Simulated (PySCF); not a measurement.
**Ionisation energy of Rn²⁺ by level of theory**

Rn²⁺ [Xe] 4f14 5d10 6s2 6p4 (3P) → Rn³⁺ [Xe] 4f14 5d10 6s2 6p3 (4S), as a difference of total energies. Computed with PySCF 2.14 in def2-QZVPPD with the def2 core potential (60 electrons) (8s7p5d4f1g, 91 functions), with a scalar-relativistic core potential. Correlated levels: valence: 5s2 5p6 5d10 frozen. The calculations carry no spin-orbit coupling.

```
           method  ionisation energy (eV)
              UHF                  27.532
    MP2 (valence)                  28.275
SCS-MP2 (valence)                  28.362
   CCSD (valence)                  28.414
CCSD(T) (valence)                  28.442
```

Task: How much does correlation contribute at CCSD(T) (valence)?

Result: 28.442 − (27.532) = 0.910 eV, measured against UHF.

Spin-orbit coupling is strong in these open shells (close to jj coupling). The scalar numbers leave it out and a first-order estimate fails, so it can dominate the gap to the real levels.

Errors of the correlated levels include the incompleteness of this basis and the frozen core.

For comparison: 29.4 ± 1 eV (semi-empirical (NIST evaluation); NIST Atomic Spectra Database, ionization energies).
